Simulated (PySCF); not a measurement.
These are PBE-D3(BJ)/def2-TZVP // TPSS-D3(BJ)/def2-SVP in PySCF values and carry that method's errors. Gas-phase values, no solvent. One relaxed conformer stands for a flexible species; it need not be the lowest. 

Reference species: [Ta(OH)5] (neutral, multiplicity 1).

mean distance from the central atom to its bonded neighbours: 1.938 Å
coordination number: 5
HOMO–LUMO gap: 5.11 eV
HOMO: -6.89 eV

Changed species: [Ta(OH)2(CH3)3] (3 of 5 OH replaced by CH3; the reference has 0 of 5 OH replaced by CH3).

Give the shifts of the mean distance from the central atom to its bonded neighbours, coordination number, HOMO–LUMO gap and HOMO.

the mean distance from the central atom to its bonded neighbours goes up by 0.151 Å, to 2.089 Å; the coordination number is nearly the same; the HOMO–LUMO gap drops by 1.30 eV, to 3.81 eV; the HOMO increases by 1.11 eV, to -5.78 eV.
